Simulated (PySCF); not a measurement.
These 2 structures share the formula C8H8SSi. Method: PBE0-D3(BJ)/def2-SVP geometry optimisation, gas phase (PySCF 2.14.0). Energies are electronic, without zero-point or thermal terms, for one conformer each. No frequencies were run at this level. Point groups hold within 0.08 Å.

Task: Rank from lowest to highest electronic energy at this level (kcal/mol).
A. `[CH:1]1=[CH:2][SiH2:3][C:4]([c:5]2[cH:6][cH:7][cH:8][s:9]2)=[CH:10]1` with Si3–C4–C5–C6 1°
B. `[SH:1][c:2]1[cH:3][cH:4][cH:5][c:6]2[c:7]1[CH:8]=[CH:9][SiH2:10]2` with H–S1–C2–C3 -1°

Result: B (0.0), A (19.5).

As drawn, the lower has an S–H bond, which the higher lacks.

```json
{"SMILES": "Sc1cccc2c1C=C[SiH2]2", "E (Eh)": "-996.29545", "E rel (kcal/mol)": "0.0", "dipole (D)": "1.20", "point group": "Cs", "A, B, C (MHz)": "1605, 853.3, 560.8"}
{"SMILES": "C1=C[SiH2]C(c2cccs2)=C1", "E (Eh)": "-996.26434", "E rel (kcal/mol)": "19.5", "dipole (D)": "0.27", "point group": "Cs", "A, B, C (MHz)": "2570, 619.1, 501.9"}
```

Task: How do the relative energies change in single points at PBE/pcSseg-1 (no added dispersion term) on the same geometries?

Result: 
| SMILES | PBE0-D3(BJ)/def2-SVP (kcal/mol) | PBE/pcSseg-1 (kcal/mol) | shift |
| --- | --- | --- | --- |
| Sc1cccc2c1C=C[SiH2]2 | 0.0 | 0.0 | 0.0 |
| C1=C[SiH2]C(c2cccs2)=C1 | 19.5 | 16.0 | -3.5 |

Each column counts from its own lowest isomer. The order is unchanged; the largest shift is 3.5 kcal/mol.

Wall time of the runs with 18 atoms in the input: PBE/pcSseg-1 NMR shielding (2 runs), 43 s to 3.5 min each; PBE0-D3(BJ)/def2-SVP geometry optimisation (2 runs), 1.7 to 6.2 min each. They ran on one thread of Intel Xeon 6975P-C or Intel Xeon at 2.5 GHz. This isn't a like-for-like benchmark. The hosts were shared with other jobs, which can slow a run.
